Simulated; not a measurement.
The numbers below are computed, except where a source is named.
Species: Es3+. Configuration: [Rn] 5f9 7s1 (not the ground configuration).

Code: a radial shooting solver on a logarithmic mesh with Libxc functionals. Model: Dirac Kohn-Sham, PBE, spin-unpolarised, spherical densities, finite nucleus; open shells fill j = l - 1/2 first; Fermi nuclear charge, rms radius 5.85 fm (estimated from 0.836 A^(1/3) + 0.57 fm).

Energy parts (hartree):
| part | energy |
|---|---|
| total | -33967.6604 |
| kinetic | 43412.2163 |
| electron-nucleus | -89239.8679 |
| Hartree | 12408.5714 |
| exchange-correlation | -548.5802 |

Orbitals (lengths in bohr, moments of r in powers of bohr; <r^-3> diverges for s and p1/2; r(max) is where P^2 peaks):
| orbital | occ. | eigenvalue (hartree) | r(max) | <r^-3> | small-component weight |
|---|---|---|---|---|---|
| 1s1/2 | 2 | -5094.341 | 0.007067 | - | 1.51e-01 |
| 2s1/2 | 2 | -980.1068 | 0.04325 | - | 3.62e-02 |
| 2p1/2 | 2 | -948.9798 | 0.03013 | - | 3.65e-02 |
| 2p3/2 | 4 | -745.0644 | 0.04002 | 46290 | 2.98e-02 |
| 3s1/2 | 2 | -254.0924 | 0.1226 | - | 1.26e-02 |
| 3p1/2 | 2 | -239.5434 | 0.1129 | - | 1.26e-02 |
| 3p3/2 | 4 | -191.6632 | 0.1323 | 11860 | 1.06e-02 |
| 3d3/2 | 4 | -168.6821 | 0.1011 | 2127 | 1.05e-02 |
| 3d5/2 | 6 | -159.4105 | 0.1062 | 1562 | 1.00e-02 |
| 4s1/2 | 2 | -68.40540 | 0.2720 | - | 4.70e-03 |
| 4p1/2 | 2 | -61.63247 | 0.2671 | - | 4.60e-03 |
| 4p3/2 | 4 | -48.69365 | 0.3039 | 3261 | 3.84e-03 |
| 4d3/2 | 4 | -37.96829 | 0.2906 | 557.6 | 3.63e-03 |
| 4d5/2 | 6 | -35.65793 | 0.3008 | 397.4 | 3.45e-03 |
| 4f5/2 | 6 | -21.52822 | 0.2515 | 102.5 | 3.11e-03 |
| 4f7/2 | 8 | -20.89061 | 0.2559 | 94.97 | 3.04e-03 |
| 5s1/2 | 2 | -16.69378 | 0.5544 | - | 1.62e-03 |
| 5p1/2 | 2 | -13.90729 | 0.5659 | - | 1.52e-03 |
| 5p3/2 | 4 | -10.58199 | 0.6393 | 833.7 | 1.24e-03 |
| 5d3/2 | 4 | -6.48808 | 0.6776 | 122.2 | 1.02e-03 |
| 5d5/2 | 6 | -5.99190 | 0.7006 | 85.56 | 9.61e-04 |
| 5f5/2 | 6 | -1.51129 | 0.8289 | 12.42 | 5.39e-04 |
| 5f7/2 | 3 | -1.43766 | 0.8451 | 11.21 | 5.15e-04 |
| 6s1/2 | 2 | -3.38740 | 1.155 | - | 4.10e-04 |
| 6p1/2 | 2 | -2.52947 | 1.244 | - | 3.38e-04 |
| 6p3/2 | 4 | -1.95756 | 1.439 | 136.4 | 2.48e-04 |
| 7s1/2 | 1 | -0.96217 | 2.659 | - | 8.25e-05 |

The highest occupied level is 7s1/2 at -26.182 eV. The density falls to 0.001 e/bohr^3 at r = 3.96 bohr. Summed over all electrons, <r^2> = 54.61 bohr^2, which gives a Langevin (diamagnetic) susceptibility term of -43.3 x 10^-6 cm^3/mol. The electron density at the nucleus is 1.12e+07 e/bohr^3.

Time and hardware: the calculation behind this took 0.16 s of wall time on one thread (processor not recorded).
